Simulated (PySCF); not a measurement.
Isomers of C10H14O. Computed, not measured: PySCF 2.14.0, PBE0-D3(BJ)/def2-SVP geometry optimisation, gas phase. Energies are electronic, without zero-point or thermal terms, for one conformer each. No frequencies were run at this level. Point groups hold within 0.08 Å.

Question: Order them by energy at this level, lowest first, and give relative energies in kcal/mol.
A. `[CH3:1][CH2:2][CH2:3][CH2:4][O:5][c:6]1[cH:7][cH:8][cH:9][cH:10][cH:11]1` with C1–C2–C3–C4 179°, C2–C3–C4–O5 180°, C3–C4–O5–C6 180°, C4–O5–C6–C7 180°
B. `[CH3:1][C:2]1([CH3:3])[C@@H:4]2[CH2:5][CH:6]=[C:7]([CH:8]=[O:9])[C@H:10]1[CH2:11]2` with C6–C7–C8–O9 -177°
C. `[O:1]=[CH:2][C:3]1=[C:4]=[CH:5][CH2:6][CH2:7][CH2:8][CH2:9][CH2:10][CH2:11]1` with O1–C2–C3–C4 -178°, C4–C5–C6–C7 63°, C5–C6–C7–C8 -58°, C6–C7–C8–C9 96°, C7–C8–C9–C10 -143°

Answer: A (0.0), B (19.8), C (37.9).

As drawn, the lowest has an aromatic ring, which the highest lacks; the highest has a C=O bond, cumulated double bonds and a C=C bond outside aromatic rings, which the lowest lacks.

```csv
SMILES,E (Eh),E rel (kcal/mol),dipole (D),point group,"A, B, C (MHz)"
CCCCOc1ccccc1,-463.85430,0.0,1.47,Cs,"4304, 397.1, 366.9"
CC1(C)[C@@H]2CC=C(C=O)[C@H]1C2,-463.82270,19.8,3.49,C1,"1671, 973.4, 844.1"
O=CC1=C=CCCCCCC1,-463.79397,37.9,3.71,C1,"1635, 821.4, 625.3"
```

Question: As an exercise, what shares would exp(−E/RT) give at 2000 K from these electronic energies alone (no entropy, no degeneracies)?

Answer: RT = 3.974 kcal/mol: CCCCOc1ccccc1 99.3 %, CC1(C)[C@@H]2CC=C(C=O)[C@H]1C2 0.7 %, O=CC1=C=CCCCCCC1 under 0.1 %.

Cost: 3 timed runs behind this (PBE0-D3(BJ)/def2-SVP geometry optimisation; inputs of 25 atoms) needed 2.7 to 7.4 min of wall time each, on 1 to 2 threads of various Arm Neoverse and Intel Xeon processors. The hosts were shared with other jobs.
